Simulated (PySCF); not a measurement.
A geometry optimisation, step by step.

C3H7ClGe.
SMILES with atom numbers: `[Cl:1][GeH:2]1[CH2:3][CH2:4][CH2:5]1` (hydrogens: H6 on Ge2; H7, H8 on C3; H9, H10 on C4; H11, H12 on C5)

Computed by this run: PBE0-D3(BJ)/def2-SVP geometry optimisation, gas phase in PySCF 2.14.0; density fitting, grid level 1; the optimiser is geomeTRIC in internal coordinates, started from a GFN2-xTB structure with every atom displaced at random (about 0.01 Å). 8 of its 9 geometries are shown. The frame can shift and turn from step to step; on so coarse a grid that alone can change the energy by a few meV, and forces under 0.02 eV/Å are noise.

Step 0: E = -72238.4696 eV, largest atomic force 2.304 eV/Å
```
atom  x, y, z in Å  |  force x, y, z in eV/Å
Cl1    -0.762    2.144   -2.176   -0.086   0.490  -1.032
Ge2    -0.626    1.204   -0.298    0.602  -1.501   1.250
C3     -0.940   -0.780   -0.231    1.954   0.889   0.168
C4      0.447   -0.925    0.529   -2.146   0.688   0.482
C5      1.143    0.377    0.181   -0.067   0.638   0.631
H6     -1.336    2.118    0.719    0.020  -0.031  -0.015
H7     -0.853   -1.214   -1.220   -0.134  -0.119  -0.628
H8     -1.760   -1.207    0.284   -1.355  -0.523   0.632
H9      0.226   -0.971    1.624    0.238  -0.037  -0.489
H10     0.969   -1.821    0.256    0.600  -0.846  -0.216
H11     1.752    0.774    1.006    0.021   0.257  -0.101
H12     1.781    0.272   -0.684    0.352   0.093  -0.683
```

Step 1: E = -72238.5626 eV, largest atomic force 1.056 eV/Å
```
atom  x, y, z in Å  |  force x, y, z in eV/Å
Cl1    -0.965    1.284   -2.873    0.122  -0.362   0.538
Ge2    -0.838    0.673   -0.750   -0.006   1.050  -0.104
C3     -0.515   -1.127   -0.087   -0.443  -0.399  -0.158
C4      0.560   -0.521    0.856   -0.107  -0.370  -0.296
C5      0.903    0.839    0.191    0.108  -0.195  -0.274
H6     -2.013    1.422   -0.088   -0.039  -0.033  -0.035
H7     -0.116   -1.779   -0.886    0.079   0.051   0.277
H8     -1.365   -1.638    0.408    0.257   0.071  -0.196
H9      0.123   -0.353    1.853    0.104  -0.081  -0.016
H10     1.391   -1.243    0.946    0.157   0.332   0.251
H11     1.137    1.673    0.874   -0.133  -0.057  -0.134
H12     1.722    0.748   -0.546   -0.101  -0.007   0.147
```

Step 2: E = -72238.6363 eV, largest atomic force 0.303 eV/Å
```
atom  x, y, z in Å  |  force x, y, z in eV/Å
Cl1    -0.945    1.263   -2.846    0.074  -0.190   0.211
Ge2    -0.838    0.711   -0.732   -0.075   0.293  -0.018
C3     -0.526   -1.129   -0.101   -0.120   0.061  -0.086
C4      0.551   -0.534    0.849   -0.082  -0.140  -0.179
C5      0.897    0.826    0.187    0.082  -0.105  -0.071
H6     -2.020    1.458   -0.081    0.009  -0.031  -0.011
H7     -0.102   -1.775   -0.883    0.028   0.026   0.000
H8     -1.370   -1.651    0.374    0.071  -0.031  -0.009
H9      0.119   -0.372    1.847    0.018  -0.003   0.048
H10     1.413   -1.211    0.966    0.045   0.083   0.098
H11     1.127    1.661    0.861   -0.023   0.027   0.013
H12     1.716    0.727   -0.543   -0.026   0.011   0.004
```

Step 3: E = -72238.6538 eV, largest atomic force 0.106 eV/Å
```
atom  x, y, z in Å  |  force x, y, z in eV/Å
Cl1    -0.927    1.217   -2.828    0.034  -0.057  -0.046
Ge2    -0.838    0.735   -0.715   -0.092   0.014   0.050
C3     -0.535   -1.118   -0.116    0.008   0.078   0.004
C4      0.543   -0.541    0.843    0.010  -0.017  -0.014
C5      0.898    0.821    0.192    0.047   0.019   0.028
H6     -2.024    1.477   -0.072    0.004   0.013   0.002
H7     -0.101   -1.749   -0.904    0.001   0.029  -0.066
H8     -1.370   -1.656    0.351    0.004  -0.065   0.033
H9      0.114   -0.386    1.846   -0.016   0.023  -0.003
H10     1.417   -1.199    0.974   -0.008  -0.044   0.018
H11     1.131    1.654    0.868    0.012  -0.009   0.029
H12     1.714    0.721   -0.540   -0.004   0.018  -0.035
```

Step 5: E = -72238.6639 eV, largest atomic force 0.119 eV/Å
```
atom  x, y, z in Å  |  force x, y, z in eV/Å
Cl1    -0.906    1.128   -2.828    0.003   0.028  -0.065
Ge2    -0.850    0.754   -0.694   -0.014  -0.068   0.096
C3     -0.541   -1.102   -0.121   -0.009  -0.026   0.064
C4      0.542   -0.547    0.840    0.060   0.026   0.009
C5      0.899    0.824    0.206   -0.016  -0.004  -0.016
H6     -2.033    1.516   -0.071    0.001   0.028  -0.032
H7     -0.107   -1.690   -0.943   -0.002   0.025  -0.019
H8     -1.353   -1.680    0.341    0.006  -0.012  -0.013
H9      0.114   -0.397    1.845   -0.018   0.017  -0.014
H10     1.413   -1.211    0.970   -0.017  -0.014  -0.012
H11     1.143    1.645    0.894    0.005  -0.013   0.007
H12     1.701    0.735   -0.542    0.000   0.012  -0.005
```

Step 6: E = -72238.6653 eV, largest atomic force 0.069 eV/Å
```
atom  x, y, z in Å  |  force x, y, z in eV/Å
Cl1    -0.901    1.112   -2.828    0.000   0.022  -0.021
Ge2    -0.855    0.753   -0.689    0.001  -0.035   0.059
C3     -0.541   -1.102   -0.116   -0.015  -0.027   0.040
C4      0.545   -0.546    0.841    0.032   0.010  -0.001
C5      0.897    0.825    0.207   -0.012  -0.012  -0.028
H6     -2.037    1.528   -0.077   -0.003   0.016  -0.029
H7     -0.109   -1.678   -0.948    0.002   0.013  -0.003
H8     -1.346   -1.691    0.344    0.007   0.001  -0.013
H9      0.117   -0.395    1.845   -0.006   0.006  -0.006
H10     1.414   -1.214    0.968   -0.007   0.002  -0.003
H11     1.144    1.643    0.897    0.000  -0.005   0.000
H12     1.695    0.740   -0.547    0.000   0.007   0.004
```

Step 7: E = -72238.6660 eV, largest atomic force under 0.02 eV/Å
```
atom  x, y, z in Å  |  force x, y, z in eV/Å
Cl1    -0.898    1.105   -2.828   -0.001   0.004   0.010
Ge2    -0.861    0.749   -0.685    0.005   0.001   0.013
C3     -0.540   -1.104   -0.109   -0.008  -0.009   0.005
C4      0.549   -0.545    0.842   -0.001  -0.004  -0.006
C5      0.894    0.826    0.204   -0.001  -0.008  -0.017
H6     -2.042    1.535   -0.086   -0.005   0.001  -0.014
H7     -0.109   -1.673   -0.947    0.002   0.001   0.004
H8     -1.340   -1.701    0.351    0.004   0.004  -0.002
H9      0.122   -0.391    1.846    0.004  -0.001   0.002
H10     1.418   -1.212    0.968    0.002   0.007   0.004
H11     1.143    1.644    0.894   -0.002   0.002  -0.003
H12     1.688    0.744   -0.553    0.000   0.001   0.004
```

Step 8: E = -72238.6661 eV, largest atomic force under 0.02 eV/Å
```
atom  x, y, z in Å  |  force x, y, z in eV/Å
Cl1    -0.899    1.103   -2.827   -0.001  -0.002   0.007
Ge2    -0.863    0.746   -0.684    0.003   0.005   0.001
C3     -0.540   -1.106   -0.106   -0.001   0.001  -0.004
C4      0.550   -0.544    0.843   -0.006  -0.004  -0.003
C5      0.892    0.826    0.202    0.001  -0.002  -0.004
H6     -2.045    1.534   -0.091   -0.003  -0.002  -0.005
H7     -0.108   -1.673   -0.944    0.000  -0.003   0.003
H8     -1.338   -1.704    0.355    0.001   0.002   0.003
H9      0.124   -0.388    1.847    0.004  -0.001   0.002
H10     1.420   -1.210    0.968    0.003   0.003   0.002
H11     1.141    1.646    0.890   -0.001   0.002  -0.002
H12     1.686    0.745   -0.556    0.000   0.000   0.001
```

**Question.** Summarise the path.

**Answer.** The energy falls by 4.53 kcal/mol from step 0 to step 8; nine tenths of that is first reached at step 3. It falls at every step. The largest force goes from 2.304 to under 0.02 eV/Å. Among the bonds Cl1–Ge2 changes most, from 2.105 to 2.173 Å; the atoms move by 0.051 Å rms after alignment.

**Question.** Follow the three bonds and two angles with the largest change from start to end.

**Answer.** 
| step | E above end (kcal/mol) | largest force (eV/Å) | Cl1–Ge2 (Å) | Ge2–C5 (Å) | Ge2–C3 (Å) | C4–C5–H11 (°) | C4–C3–H7 (°) |
| --- | --- | --- | --- | --- | --- | --- | --- |
| 0 | 4.53 | 2.304 | 2.105 | 2.011 | 2.010 | 113.0 | 109.2 |
| 1 | 2.39 | 1.056 | 2.213 | 1.986 | 1.945 | 116.4 | 114.8 |
| 2 | 0.69 | 0.303 | 2.187 | 1.966 | 1.970 | 116.8 | 113.1 |
| 3 | 0.28 | 0.106 | 2.169 | 1.960 | 1.971 | 117.2 | 112.4 |
| 4 | 0.16 | 0.126 | 2.166 | 1.963 | 1.970 | 117.2 | 112.3 |
| 5 | 0.05 | 0.119 | 2.167 | 1.968 | 1.967 | 117.1 | 112.3 |
| 6 | 0.02 | 0.069 | 2.170 | 1.969 | 1.966 | 116.9 | 112.3 |
| 7 | 0.00 | under 0.02 | 2.173 | 1.969 | 1.967 | 116.8 | 112.2 |
| 8 | 0.00 | under 0.02 | 2.173 | 1.968 | 1.967 | 116.7 | 112.2 |

What follows is the cost of the whole optimisation. Hardware: one thread, Arm Neoverse V1 (aarch64), shared host with 32 logical CPUs at a one-minute load of 26. Cost: 64 s wall, 0.51 GiB resident at most.
